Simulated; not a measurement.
The mean radii <r> (bohr) of the occupied orbitals of an atom or ion are listed with their occupations. All-electron calculation, scalar-relativistic Kohn-Sham, PBE, spin-polarised, spherical densities, finite nucleus; Fermi nuclear charge, rms radius of each element as measured or else 0.836 A^(1/3) + 0.57 fm. Program: a radial shooting solver on a logarithmic mesh with Libxc functionals.

orbital  occ.      <r>
1s up       1  0.01323
1s down     1  0.01323
2s up       1  0.05548
2s down     1  0.05548
2p up       3  0.05198
2p down     3  0.05198
3s up       1   0.1431
3s down     1   0.1431
3p up       3   0.1477
3p down     3   0.1477
3d up       5   0.1344
3d down     5   0.1344
4s up       1   0.3076
4s down     1   0.3075
4p up       3   0.3311
4p down     3   0.3310
4d up       5   0.3412
4d down     5   0.3410
4f up       7   0.3311
4f down     7   0.3306
5s up       1   0.5998
5s down     1   0.5992
5p up       3   0.6527
5p down     1   0.6528

Name the element and its charge. Open shells, if any, are filled with parallel spins first.

Answer. Z = 94, plutonium, charge +28: Pu28+ in [Kr] 4d10 4f14 5s2 5p4. The 1s radius gives Z: for a bare nucleus <r> = (2 gamma + 1)/(2Z) with gamma = sqrt(1 - (Z/c)^2), 0.01306 bohr for Z = 94, and screening makes it slightly larger (0.01323 here). The occupations add up to 66, and the charge is Z minus that.

Run time: the run behind this needed 0.24 s of wall time on one thread (processor not recorded).
